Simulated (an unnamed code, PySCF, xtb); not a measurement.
Gas-phase reaction R1 + R2 → P1, each structure at its B3LYP-D3(BJ)/def2-TZVP stationary point, reached from a drawn start (curvature not checked).
P1, CH8O4Si (SMILES C[Si](O)(O)O.O) (charge 0, multiplicity 1, Z-matrix in Å and degrees):
```
Si
O 1 1.6270
H 2 0.9749 1 116.83
O 1 1.6457 2 112.74 3 -108.30
H 4 0.9609 1 117.39 2 33.98
O 1 1.6752 2 104.95 3 10.59
H 6 0.9608 1 116.55 2 -159.87
C 1 1.8480 2 112.11 3 131.73
H 8 1.0910 1 110.71 2 -63.01
H 8 1.0914 9 108.23 1 -121.07
H 8 1.0918 9 108.39 10 -116.69
O 3 1.8896 2 154.31 1 -7.42
H 12 0.9624 3 118.61 2 -108.09
H 12 0.9737 13 106.36 3 -94.73
```
R1, CH6O3Si (SMILES C[Si](O)(O)O) (charge 0, multiplicity 1):
```xyz
11

C      1.2323    -0.3371    -0.8631
Si    -0.2436     0.0667     0.1707
O     -1.6134    -0.4766    -0.5682
O     -0.3564     1.6982     0.3768
O     -0.1093    -0.6527     1.6477
H      1.0984     0.0235    -1.8845
H      2.1302     0.1278    -0.4523
H      1.3937    -1.4159    -0.9008
H     -2.1759    -1.0652    -0.0595
H     -1.1829     2.1118     0.1172
H     -0.1731    -0.0805     2.4159
```
R2, H2O (SMILES O) (charge 0, multiplicity 1, Z-matrix in Å and degrees):
```
O
H 1 0.9627
H 1 0.9627 2 105.24
```

P less R. No zero-point or thermal terms. One arrangement of each flexible species, with no search for the lowest. No counterpoise correction.

Cores are frozen in the correlated methods. CBS(a, b) extrapolates the correlation energy as X⁻³ and adds the Hartree–Fock energy of set b.

Codes used: unnamed code (Gaussian basis) for Hartree–Fock, density functionals and correlated methods; PySCF for the D3/D4 terms; xtb for the GFN methods. All values are computed, each at the level named.

The comparison value is -9.65 kcal/mol (MP2/CBS(aug-cc-pV(T+d)Z, aug-cc-pV(Q+d)Z) + ΔCCSD(T)/aug-cc-pV(D+d)Z). It is a level with limits of its own, not the exact answer.

Q: Order these levels by how close they come to the comparison value for the reaction energy, closest first: PBE-D3(BJ)/def2-TZVPPD, B2PLYP-D3(BJ)/def2-TZVPPD, B3LYP/def2-TZVPPD, GFN2-xTB, revPBE-D4/def2-TZVPPD. Give each level's value less the comparison value.

A: B2PLYP-D3(BJ)/def2-TZVPPD (0.05 kcal/mol), GFN2-xTB (0.25 kcal/mol), revPBE-D4/def2-TZVPPD (0.51 kcal/mol), PBE-D3(BJ)/def2-TZVPPD (-0.68 kcal/mol), B3LYP/def2-TZVPPD (1.74 kcal/mol)

The unnamed code is a first-principles code.
